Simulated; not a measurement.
All-electron atom: Sg2+ in [Xe] 4f14 5d10 5f14 6s1 6p6 6d5 (not the ground configuration). Calculated with a radial shooting solver on a logarithmic mesh with Libxc functionals: non-relativistic Kohn-Sham, PBE, spin-polarised, spherical densities, point nucleus; open shells are filled with parallel spins first (spin-orbit coupling, left out, can overturn this in heavy ions); relativity is left out, which matters for an element this heavy.

Normalised radial functions P(r) = r R(r), r in bohr:

r,6s up,5f up,6d down
0.001593,0.0592,0.0000,0.0000
0.002159,0.0753,0.0000,0.0001
0.002926,0.0934,0.0000,0.0002
0.003966,0.1118,0.0000,0.0004
0.005332,0.1265,0.0000,0.0008
0.007226,0.1322,0.0001,0.0020
0.009793,0.1193,0.0003,0.0045
0.01327,0.0775,0.0009,0.0099
0.01799,0.0005,0.0026,0.0209
0.02438,-0.1026,0.0076,0.0416
0.03304,-0.1928,0.0208,0.0762
0.04478,-0.1999,0.0528,0.1243
0.06068,-0.0629,0.1227,0.1710
0.08224,0.1736,0.2533,0.1771
0.1115,0.2946,0.4471,0.0914
0.1511,0.0774,0.6375,-0.0882
0.2047,-0.3195,0.6589,-0.2407
0.2775,-0.3295,0.3295,-0.1735
0.376,0.2240,-0.3324,0.1321
0.5096,0.5788,-0.9879,0.3707
0.6852,0.0894,-1.2283,0.2235
0.9286,-0.7545,-1.0095,-0.2469
1.258,-1.0547,-0.5994,-0.6705
1.706,-0.7261,-0.2604,-0.7900
2.312,-0.2865,-0.0793,-0.6343
3.133,-0.0621,-0.0154,-0.3717
4.246,-0.0065,-0.0017,-0.1495
5.754,-0.0003,-0.0001,-0.0379

6s up: eigenvalue -73.626 eV, 5 radial nodes at r = 0.0180, 0.0661, 0.160, 0.338, 0.707 bohr, <r> = 1.33 bohr, 90 % of the charge inside 1.88 bohr. 5f up: eigenvalue -61.555 eV, 1 radial node at r = 0.327 bohr, <r> = 0.816 bohr, 90 % of the charge inside 1.25 bohr. 6d down (empty): eigenvalue -18.759 eV, 3 radial nodes at r = 0.132, 0.335, 0.801 bohr, <r> = 2.01 bohr, 90 % of the charge inside 3.03 bohr.

Run time: the calculation behind this needed 0.29 s on one thread (processor not recorded).
